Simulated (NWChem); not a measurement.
System: C₂H₄O₃Si; SMILES O1[SiH2]OC1C=O

NWChem printed, in part:

```
             Northwest Computational Chemistry Package (NWChem) 7.3.0
             --------------------------------------------------------

 CS  symmetry detected

                             Geometry "geometry" -> ""
                             -------------------------

 Output coordinates in angstroms (scale by  1.889725989 to convert to a.u.)

  No.       Tag          Charge          X              Y              Z
 ---- ---------------- ---------- -------------- -------------- --------------
    1 O                    8.0000     0.03581130     2.72749516     0.00000000
    2 C                    6.0000     0.41392147     1.59221490     0.00000000
    3 C                    6.0000    -0.51630788     0.38764870     0.00000000
    4 O                    8.0000    -0.21470293    -0.45760863    -1.10157500
    5 Si                  14.0000     0.20509395    -1.67578246     0.00000000
    6 O                    8.0000    -0.21470293    -0.45760863     1.10157500
    7 H                    1.0000     1.50067228     1.31265639     0.00000000
    8 H                    1.0000    -1.57001307     0.71986723     0.00000000
    9 H                    1.0000    -0.67565904    -2.87309256     0.00000000
   10 H                    1.0000     1.63675947    -2.07588142     0.00000000

 Effective nuclear repulsion energy (a.u.)     300.2917369944

      Symmetry information
      --------------------

 Group name             Cs
 Group number              2
 Group order               2
 No. of unique centers     9

  pbe96 is a nonlocal functional; adding pw91lda local functional.

                                 NWChem DFT Module
                                 -----------------

 Summary of "ao basis" -> "ao basis" (spherical)
 ------------------------------------------------------------------------------
       Tag                 Description            Shells   Functions and Types
 ---------------- ------------------------------  ------  ---------------------
 O                           6-31g*                  6       14   3s2p1d
 C                           6-31g*                  6       14   3s2p1d
 Si                          6-31g*                  8       18   4s3p1d
 H                           6-31g*                  2        2   2s

      Symmetry analysis of basis
      --------------------------

        a'         65
        a"         31

            General Information
            -------------------
          SCF calculation type: DFT
          Wavefunction type:  closed shell.
          No. of atoms     :    10
          No. of electrons :    54
           Alpha electrons :    27
            Beta electrons :    27
          Charge           :     0
          Spin multiplicity:     1
          Use of symmetry is: on ; symmetry adaption is: on
          Maximum number of iterations: 150
          AO basis - number of functions:    96
                     number of shells:    46
          Convergence on energy requested:  1.00D-06
          Convergence on density requested:  1.00D-05
          Convergence on gradient requested:  5.00D-04

              XC Information
              --------------
          PerdewBurkeErnzerhof Exchange Functional  1.000
            Perdew 1991 LDA Correlation Functional  1.000 local
           PerdewBurkeErnz. Correlation Functional  1.000 non-local

             Grid Information
             ----------------
          Grid used for XC integration:  medium
          Radial quadrature: Mura-Knowles
          Angular quadrature: Lebedev.
          Tag              B.-S. Rad. Rad. Pts. Rad. Cut. Ang. Pts.
          ---              ---------- --------- --------- ---------
          O                   0.60       49          13.0       434
          C                   0.70       49          11.0       434
          Si                  1.10       88          10.0       590
          H                   0.35       45          11.0       434
          Grid pruning is: on
          Number of quadrature shells:   464
          Spatial weights used:  Erf1

      Superposition of Atomic Density Guess
      -------------------------------------

 Sum of atomic energies:        -590.39380267

      Non-variational initial energy
      ------------------------------

 Total energy =    -593.008278
 1-e energy   =   -1410.662921
 2-e energy   =     517.362906
 HOMO         =      -0.278177
 LUMO         =      -0.043881

      Symmetry analysis of molecular orbitals - initial
      -------------------------------------------------

  Numbering of irreducible representations:

     1 a'          2 a"

  Orbital symmetries:

     1 a'          2 a'          3 a"          4 a'          5 a'
     6 a'          7 a'          8 a'          9 a'         10 a"
    11 a'         12 a'         13 a"         14 a'         15 a'
    16 a'         17 a'         18 a"         19 a'         20 a'
    21 a"         22 a'         23 a"         24 a"         25 a'
    26 a'         27 a'         28 a"         29 a"         30 a'
    31 a'         32 a'         33 a'         34 a'         35 a'
    36 a"         37 a'

     ---------------------------------------------
      Total Density - Mulliken Population Analysis
     ---------------------------------------------

    Atom       Charge   Shell Charges
 -----------   ------   -------------------------------------------------------
    1 O    8     8.79   2.00  0.96  3.08  0.93  1.81  0.02
    2 C    6     5.30   2.00  0.72  1.52  0.49  0.50  0.08
    3 C    6     5.42   2.00  0.67  1.56  0.48  0.62  0.09
    4 O    8     8.90   2.00  0.93  3.08  0.96  1.91  0.02
    5 Si  14    12.83   2.00  2.00  5.97  0.88  1.25  0.27  0.26  0.21
    6 O    8     8.90   2.00  0.93  3.08  0.96  1.91  0.02
    7 H    1     0.87   0.48  0.40
    8 H    1     0.84   0.49  0.35
    9 H    1     1.07   0.47  0.60
   10 H    1     1.07   0.47  0.60

[...]
```

Level: PBE/6-31G* (spherical d). Structure relaxed at the PBE0/def2-SVP level.

Task: Which NWChem input produces such a log?

Result: Several could match; the one computed here: the input that was run:
```
start job
memory heap 200 mb stack 900 mb global 1100 mb
geometry units angstroms noautoz
  O      0.007871    -2.740032     0.000000
  C      0.394715    -1.607698     0.000000
  C     -0.526208    -0.396002     0.000000
  O     -0.218101     0.446907    -1.101575
  Si     0.211067     1.661811     0.000000
  O     -0.218101     0.446907     1.101575
  H      1.483587    -1.336519     0.000000
  H     -1.582441    -0.720094     0.000000
  H     -0.660437     2.865870     0.000000
  H      1.645772     2.050870     0.000000
end
basis spherical
  * library 6-31g*
end
dft
  xc xpbe96 cpbe96
  iterations 150
  mulliken
end
task dft energy
```
